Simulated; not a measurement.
The numbers below are computed, except where a source is named.
Ionisation ladder of uranium, from U22+ to U43+. Each ion is in the ground configuration listed by NIST, and IE = E(next ion) - E(this ion). Code: a radial shooting solver on a logarithmic mesh with Libxc functionals. Model: Dirac Kohn-Sham, exchange-only PBE, spin-unpolarised, spherical densities, finite nucleus; open shells fill j = l - 1/2 first; Fermi nuclear charge, rms radius 5.8571 fm.

species	configuration	E (hartree)	IE, Delta-SCF (eV)	-e(HOMO) (eV)	HOMO	<r> HOMO (bohr)	IE, NIST (eV)	kind	error (eV)
U22+	[Xe] 4f14 5d2	-27885.0538	555.36	540.46	5d3/2	0.763	557	theory	-1.6
U23+	[Xe] 4f14 5d1	-27864.6448	585.41	570.32	5d3/2	0.755	585	theory	+0.4
U24+	[Xe] 4f14	-27843.1315	717.42	701.36	5p3/2	0.708	730	theory	-12.6
U25+	[Kr] 4d10 4f14 5s2 5p5	-27816.7668	749.73	733.53	5p3/2	0.703	770	theory	-20.3
U26+	[Kr] 4d10 4f14 5s2 5p4	-27789.2148	782.30	765.97	5p3/2	0.698	800	theory	-17.7
U27+	[Kr] 4d10 4f14 5s2 5p3	-27760.4658	815.14	798.68	5p3/2	0.693	840	theory	-24.9
U28+	[Kr] 4d10 4f14 5s2 5p2	-27730.5098	920.80	902.82	5p1/2	0.634	930	theory	-9.2
U29+	[Kr] 4d10 4f14 5s2 5p1	-27696.6710	956.95	938.82	5p1/2	0.630	970	theory	-13.1
U30+	[Kr] 4d10 4f14 5s2	-27661.5038	1060.5	1041.9	5s1/2	0.613	1070	theory	-9.5
U31+	[Kr] 4d10 4f14 5s1	-27622.5312	1098.0	1079.2	5s1/2	0.610	1110	theory	-12.0
U32+	[Kr] 4d10 4f14	-27582.1803	1287.9	1256.5	4f7/2	0.341	1210	theory	+77.9
U33+	[Kr] 4d10 4f13	-27534.8496	1351.5	1319.5	4f7/2	0.337	1290	theory	+61.5
U34+	[Kr] 4d10 4f12	-27485.1828	1416.2	1383.7	4f7/2	0.333	1370	theory	+46.2
U35+	[Kr] 4d10 4f11	-27433.1396	1481.9	1448.9	4f7/2	0.330	1440	theory	+41.9
U36+	[Kr] 4d10 4f10	-27378.6802	1548.7	1515.2	4f7/2	0.326	1520	theory	+28.7
U37+	[Kr] 4d10 4f9	-27321.7648	1616.6	1582.5	4f7/2	0.323	1590	theory	+26.6
U38+	[Kr] 4d10 4f8	-27262.3546	1685.6	1650.9	4f7/2	0.320	1670	theory	+15.6
U39+	[Kr] 4d10 4f7	-27200.4106	1755.6	1720.4	4f7/2	0.316	1750	theory	+5.6
U40+	[Kr] 4d10 4f6	-27135.8944	1841.6	1805.5	4f5/2	0.310	1830	theory	+11.6
U41+	[Kr] 4d10 4f5	-27068.2176	1914.3	1877.8	4f5/2	0.307	1910	theory	+4.3
U42+	[Kr] 4d10 4f4	-26997.8669	1988.1	1951.1	4f5/2	0.304	1990	theory	-1.9
U43+	[Kr] 4d10 4f3	-26924.8042	2063.0	2025.4	4f5/2	0.301	2070	theory	-7.0

Reference values: NIST Atomic Spectra Database (exp. = measured, semi-emp. = semi-empirical, theory = theoretical value adopted there). The ionisation energy per charge of the ion left behind rises most, in proportion, at U24+ ([Xe] 4f14), from 24.392 to 28.697 eV. Spin polarisation and multiplet splitting are left out, so open shells lie too high by an amount that depends on their filling.

Beside tabulated values, note that spin-unpolarised runs miss the spin-polarisation part of the exchange energy of open shells.

Run times: 23 timed runs behind this took 0.12 to 0.16 s of wall time each (median 0.12 s), on one thread (processor not recorded).
